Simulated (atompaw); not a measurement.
How hard is this Co (Z = 27) PAW (atompaw) potential?

- Element: cobalt
- Generator: atompaw 4.2.0.5
- Type: PAW
- Functional: PBE
- Relativity: scalar-relativistic
- Frozen core: [Ar]
- Valence charge: 9
- Reference configuration: 3d7 4s2 4p0
- Partial waves: 4s (bound): rc 3.00 bohr; 4s channel at -0.05 Ry: rc 2.45 bohr; 4p (bound, empty): rc 3.00 bohr; 4p channel at 2.3 Ry: rc 3.00 bohr; 3d (bound): rc 1.55 bohr; 3d channel at 0.95 Ry: rc 1.55 bohr
- Local potential: bessel scheme, radius 2.75 bohr
- Core correction: smooth core density matched at 1.95 bohr
- Augmentation charge: sinc compensation charge, radius 2.90 bohr; PAW radius 3.00 bohr; waves and projectors: custom polynom2 7 10 vanderbiltortho

The pseudo-atom Hamiltonian at the reference potential is diagonalised in spherical Bessel functions j_l(qr) that vanish at 20 bohr, with q² up to the cutoff. All-electron valence levels (Ry): 4s -0.4020, 4p -0.0938, 3d -0.6030.

**Question.** How do the lowest levels (Ry) of each channel move with the cutoff, and are there ghosts?

**Answer.**

| cutoff (Ry) | s #1 | p #1 | d #1 | f #1 | f #2 | Σ f·Δε (mRy) |
| --- | --- | --- | --- | --- | --- | --- |
| 8 | -0.4014 | -0.0933 | 0.0588 | 0.1119 | 0.2369 | 4633.4 |
| 18 | -0.4020 | -0.0938 | -0.5527 | 0.1119 | 0.2369 | 351.5 |
| 35 | -0.4020 | -0.0938 | -0.5987 | 0.1119 | 0.2369 | 29.5 |
| 55 | -0.4020 | -0.0938 | -0.6000 | 0.1119 | 0.2369 | 20.3 |
| 90 | -0.4020 | -0.0938 | -0.6008 | 0.1119 | 0.2369 | 14.8 |
| 140 | -0.4020 | -0.0938 | -0.6014 | 0.1119 | 0.2369 | 10.5 |
| 230 | -0.4020 | -0.0938 | -0.6026 | 0.1119 | 0.2369 | 2.3 |
| 400 | -0.4020 | -0.0938 | -0.6029 | 0.1119 | 0.2369 | 0.0 |

Result: no extra level below or beside the all-electron valence levels (s, p, d, f tested); 10 mRy is reached at 160 Ry and 1 mRy at 300 Ry.

Cost: the atompaw run behind this took 8.7 s (wall time) on one thread (processor not recorded).
